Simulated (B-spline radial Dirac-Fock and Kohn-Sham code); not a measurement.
Binding energies of Cm⁴⁵⁺

System: Cm⁴⁵⁺ in the configuration [Kr] 4d10 4f5; nuclear rms radius 5.8153 fm (A = 247).

Model: Dirac-Fock (average of configuration) total-energy differences with a finite nucleus, the Breit interaction including its frequency dependence, and self-energy and vacuum-polarisation corrections. Program: a radial atomic solver. Correlation energy is missing from these numbers. Energies are counted from the vacuum level.

All terms are in eV, carry their sign (relaxation lowers the binding energy) and add up to the binding energy; ⟨r⟩ is the mean radius of the orbital in the initial state.

| subshell | −ε (Koopmans) | relaxation | Breit | QED | binding energy | ⟨r⟩ (bohr) |
| --- | --- | --- | --- | --- | --- | --- |
| K | 131160.7 | -81.15 | -557.80 | -298.56 | 130223.2 | 0.013 |
| L1 | 26675.5 | -38.35 | -71.91 | -50.87 | 26514.4 | 0.053 |
| L2 | 25804.3 | -44.34 | -118.46 | -5.12 | 25636.4 | 0.043 |
| L3 | 21058.5 | -37.57 | -61.67 | -6.94 | 20952.3 | 0.053 |
| M1 | 8330.9 | -13.87 | -15.37 | -12.11 | 8289.5 | 0.137 |
| M2 | 7937.1 | -15.26 | -25.18 | -1.62 | 7895.0 | 0.129 |
| M3 | 6807.9 | -12.51 | -12.62 | -1.97 | 6780.8 | 0.147 |
| M4 | 6199.7 | -15.47 | -11.25 | 0.75 | 6173.7 | 0.127 |
| M5 | 5977.6 | -14.52 | -7.71 | 0.21 | 5955.6 | 0.132 |
| N1 | 3475.8 | -2.67 | -4.55 | -3.63 | 3465.0 | 0.287 |
| N2 | 3294.4 | -2.87 | -7.26 | -0.46 | 3283.8 | 0.283 |
| N3 | 2955.5 | -2.18 | -3.49 | -0.59 | 2949.3 | 0.313 |
| N4 | 2669.6 | -2.49 | -2.93 | 0.20 | 2664.4 | 0.304 |
| N5 | 2604.7 | -2.25 | -1.91 | 0.05 | 2600.6 | 0.312 |
| N6,7 | 2258.1 | -2.82 | -0.57 | 0.17 | 2254.9 | 0.289 |

For the deepest level, K (1s), the Breit terms make up -0.428 % of the binding energy, QED -0.229 % and orbital relaxation -0.062 %.

Spin-orbit splittings: 2p 4684.1 eV, 3p 1114.2 eV, 3d 218.1 eV, 4p 334.5 eV, 4d 63.84 eV.

Going to the tabulated ground configuration of the next ion removes an electron from N6,7 (4f), computed at 2254.9 eV. NIST lists 2240 ± 110 eV as the ionisation energy of this species (theoretical), -14.89 eV from the computed value, within the stated uncertainty.
